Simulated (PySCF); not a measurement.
Structure problem from calculated spectra and properties.

Formula: C9H16O.

* Dipole: 1.10 D [PBE0/pcSseg-1]
* 1H NMR: chemical shifts (computed TMS as zero) by class: 3.12 (3 H), 2.06 (1 H), 1.84 (2 H), 1.81 (2 H), 1.53 (2 H), 1.39 (2 H), 1.06 (2 H), 0.99 (2 H) ppm [GIAO PBE0/pcSseg-1]
* Rotational structure: rotational constants A, B, C: 1.720, 1.409, 1.002 GHz [PBE0-D3(BJ)/def2-SVP]
* 13C NMR: chemical shifts (computed TMS as zero) by class: 95.5 (1 C), 53.9 (1 C), 51.2 (1 C), 35.2 (2 C), 34.9 (2 C), 27.7 (2 C) ppm [GIAO PBE0/pcSseg-1]
* NMR, other nuclei: isotropic shieldings of nuclei other than C and H, by class: 283 (1 O) ppm [GIAO PBE0/pcSseg-1]

Electronic properties: PySCF, gas phase, density fitting. Levels stand in brackets. Isolated species at its PBE0-D3(BJ)/def2-SVP geometry (one conformer only). NMR classes are plain means over equivalent atoms (diastereotopic ones count apart unless rotation or inversion swaps them), as if these changed places fast.

Question: Propose a structure and show how it fits.

Answer: Numbering: `[CH3:1][O:2][C@:3]12[CH2:4][CH2:5][CH2:6][C@H:7]1[CH2:8][CH2:9][CH2:10]2`. Its formula, C9H16O, gives 2 degrees of unsaturation: 2 rings and 0 π bonds in the structure found. 9 carbons fall into 6 classes; from least to most shielded: ring sp3 carbon bound to oxygen [C3] (95.5 ppm), sp3 carbon at a ring junction [C7] (53.9 ppm), methoxy carbon [C1] (51.2 ppm), ring CH2 carbon [C4/C10] (35.2 ppm, 2 C, up to 4.4 ppm apart in this geometry), ring CH2 carbon [C6/C8] (34.9 ppm, 2 C, up to 4.5 ppm apart in this geometry), ring CH2 carbon [C5/C9] (27.7 ppm, 2 C). Hydrogen classes from least to most shielded: 3 H on a methoxy carbon, C1 (3.12 ppm), 1 H on an sp3 carbon at a ring junction, C7 (2.06 ppm), 2 H on 2 ring CH2 carbons, C4/C10 (1.84 ppm, a mean of values up to 0.8 ppm apart in this geometry), 2 H on 2 ring CH2 carbons, C6/C8 (1.81 ppm), 2 H on 2 ring CH2 carbons, C5/C9 (1.53 ppm), 2 H on 2 ring CH2 carbons, C5/C9 (1.39 ppm), 2 H on 2 ring CH2 carbons, C4/C10 (1.06 ppm, a mean of values up to 0.9 ppm apart in this geometry), 2 H on 2 ring CH2 carbons, C6/C8 (0.99 ppm). The other shieldings belong to: 283 ppm, ether oxygen [O2]. The optimised geometry has point group C1 and is an asymmetric top. Structure: `CO[C@]12CCC[C@H]1CCC2`. Computed isomers that give other values at the same levels: `CO[C@@H]1CC[C@H]2CC[C@@H]1C2` (13C chemical shifts (computed TMS as zero) by class: 81.1 (1 C), 55.7 (1 C), 37.2 (1 C), 36.6 (1 C), 33.1 (1 C), 31.4 (1 C), 30.0 (1 C), 28.7 (1 C), 28.2 (1 C) ppm); `CCC[C@]12CC[C@H](CC1)O2` (rotational constant A: 2.944 GHz; this holds for the one conformer computed); `CCO[C@H]1CCCC12CC2` (rotational constant A: 1.989 GHz; this holds for the one conformer computed). The assignments are read from this structure; whether some other isomer fits the data as well wasn't checked.

Wall-clock times with 26 atoms in the input: PBE0/pcSseg-1 NMR shielding (2 runs), 83 s to 3 min each; PBE0-D3(BJ)/def2-SVP geometry optimisation (3 runs), 2.3 to 7.5 min each. They ran on one thread of AMD EPYC (where recorded). This isn't a like-for-like benchmark. Some hosts were shared with other jobs.
